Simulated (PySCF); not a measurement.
**Telling isomers of C5H7NO apart by NMR**

Calculated, not measured (PySCF 2.14): geometry: GFN2-xTB, NMR shieldings at PBE0/pcSseg-1/GIAO, J: B3LYP/pcJ-1 (spin–dipole term left out of most H,H and C,H couplings). Single conformer, in vacuum, averaged over atoms made equivalent by symmetry, fast rotation or ring inversion, no relativistic terms.

References, each an isolated molecule treated in the same way: TMS for ¹H and ¹³C. Multiplet labels drop J under 1 Hz and among equivalent protons, and merge close values. Unscaled 3J(H,H) run several per cent high. Where no couplings were computed, multiplicities follow the n + 1 count of equivalent neighbours, and m marks all less simple cases (inequivalent or close neighbours, rings, F or P nearby). Vicinal couplings that depend on rotamer populations or ring flexing (ring, CH–CH, X–H and H–F types) are those of the one conformer. Acid and N–H amide carbonyl carbons lie up to 10 ppm further downfield in solution (hydrogen bonding). Shifts are as computed. Against solution values, carbons near 30 ppm lie about +3 ppm off and those near 130 ppm about +5 ppm. Of 1211 compounds with measured shifts, 218 miss one by over three times the rms of a fit or turn the order of signals round; such compounds aren't used in these exercises. OH and NH positions are gas-phase values without hydrogen bonding to other molecules.

(1) Tabulate the signals of `CO/C=N/C1C=C1`, `O=CN[C@H]1C=CC1` and their relative energies.

(2) What is the quickest way to tell CO/C=N/C1C=C1 from O=CN[C@H]1C=CC1?

Results:

(1) 
```tsv
SMILES	carbon types	δC	δH	E rel. (kcal/mol)
CO/C=N/C1C=C1	4×CH 1×CH3	157.7, 122.2, 55.3, 29.8	7.39 (s, 1H), 7.26 (m, 2H), 3.97 (m, 1H), 3.86 (s, 3H)	47.6
O=CN[C@H]1C=CC1	4×CH 1×CH2	159.6, 148.8, 147.9, 48.9, 44.2	8.20 (t, 1H), 6.52 (dt, 1H), 6.26 (dt, 1H), 5.67 (ddq, 1H), 4.51 (br, 1H), 3.21 (ddd, 1H), 2.31 (dq, 1H)	0.0
```

Energies are electronic energies at PBE0/pcSseg-1 on these geometries, without zero-point or thermal terms, each for the one conformer computed, which needn't be the lowest.

(2) Count the carbon signals: 4 against 5. The first has a methyl carbon bonded to O (CH3) at 55.3 ppm, the second an allylic sp3 CH2 at 44.2 ppm. Their most deshielded carbons lie at 157.7 and 159.6 ppm. In the proton spectra the most deshielded non-exchanging signals are 7.39 (s, 1H) and 8.20 (t, J = 1.4 Hz, 1H).

Wall times with 14 atoms in the input: PBE0/pcSseg-1 NMR shielding (2 runs), 16 to 64 s each; B3LYP/pcJ-1 indirect spin-spin coupling, 1.9 min. They ran on one thread of AMD EPYC 7R32 or Intel Xeon at 2.5 GHz. The times give a sense of scale, and aren't a controlled comparison. The hosts were shared, so the times are rough.
